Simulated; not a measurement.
Reactions of CH5NSiTe, SMILES `N=C([SiH3])[TeH]`.

Program: an electronic-structure code. Geometries: PBE0-D4/def2-TZVP. ΔE: electronic, gas phase. CCSD(T)/CBS is the MP2 limit (def2-TZVPP, def2-QZVPP) plus CCSD(T) − MP2 in def2-TZVPP, frozen cores. This one scheme is used for every species. Functionals use def2-TZVPP. Elements past krypton have def2 core potentials. For Sb, Te outer-core shells are correlated without core-valence functions, which leaves a few kJ/mol of doubt a bond. Scalar relativity is left out up to krypton. One conformer a species, not always the lowest. Close contacts that the SMILES don't draw, and that count in the energies: H···Al 2.00 Å in `N[SiH2][AlH][S][SiH3]`.

| reaction | B2PLYP (kJ/mol) | PBE0-D4 (kJ/mol) | MP2/CBS(def2) (kJ/mol) | ωB97M-V (kJ/mol) | CCSD(T)/CBS(def2) (kJ/mol) |
| --- | --- | --- | --- | --- | --- |
| `N=C([SiH3])[TeH]` + `[CH3][ZnH]` → `[CH3][Zn][TeH]` + `N=C[SiH3]` | -139 | -136 | -141 | -139 | -142 |
| `N=C([SiH3])[TeH]` + `N[SiH2][AlH][S][SiH3]` → `N[SiH2][AlH][TeH]` + `N=C([SiH3])S[SiH3]` | 8 | 14 | 19 | 17 | 15 |
| `N=C([SiH3])[TeH]` + `[SiH3]S` → `N=C([SiH3])S[SiH3]` + H₂Te | 10 | 3 | 14 | 4 | 11 |
| `N=C([SiH3])[TeH]` + `FC(F)F` → `FC(F)(F)[TeH]` + `N=C[SiH3]` | 55 | 57 | 66 | 47 | 56 |
| `N=C([SiH3])[TeH]` + `FC1CO1` → `FC1([TeH])CO1` + `N=C[SiH3]` | 39 | 42 | 43 | 34 | 38 |
| `N=C([SiH3])[TeH]` + `[SbH3]` → `[SbH2][TeH]` + `N=C[SiH3]` | -90 | -89 | -93 | -90 | -91 |

Largest T1 diagnostic: 0.014, for `N=C([SiH3])S[SiH3]`.

Wall-clock times of runs on species here (3 to 13 atoms): PBE0-D4/def2-TZVPP single point (15 runs), 0.25 to 4.7 s each; wB97M-V/def2-TZVPP single point (15 runs), 0.95 to 17 s each; MP2/def2-QZVPP single point (10 runs), 5.5 to 38 s each; CCSD(T)/def2-TZVPP single point (13 runs), 0.75 s to 4.1 min each. They ran on 2 to 4 threads of various Arm Neoverse and Intel Xeon processors (where recorded). Some hosts were shared with other jobs. The program was a development build.
